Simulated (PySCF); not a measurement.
**Radial density of Ra (radium, neutral)**

r2SCAN0, [Rn] 6d1 7s1, high-spin 3D determinant (an excited configuration). Calculation: PySCF 2.14, in aug-cc-pVTZ-X2C (10s9p7d4f, 100 functions); the spin-free X2C one-electron Hamiltonian (Gaussian nucleus).

| r (bohr) | 4πr²ρ (e/bohr) | 4πr²(ρα − ρβ) |
| --- | --- | --- |
| 0.0181 | 109.6 | -0.0010 |
| 0.0305 | 143.4 | 0.0008 |
| 0.0513 | 165.7 | 0.0040 |
| 0.0863 | 135.1 | 0.0075 |
| 0.145 | 153.0 | 0.0020 |
| 0.244 | 98.42 | 0.0152 |
| 0.410 | 86.22 | 0.0028 |
| 0.690 | 34.30 | 0.0340 |
| 1.16 | 14.75 | 0.0366 |
| 1.95 | 5.819 | 0.0917 |
| 3.29 | 1.234 | 0.4808 |
| 5.53 | 0.3248 | 0.3172 |
| 9.30 | 0.02710 | 0.0271 |
| 15.6 | 0.0001484 | 0.0001 |

Densities and radii are taken from the X2C orbitals without a picture-change correction, which distorts them close to the nucleus.

Spin-orbit coupling, absent here, splits the open shell strongly.
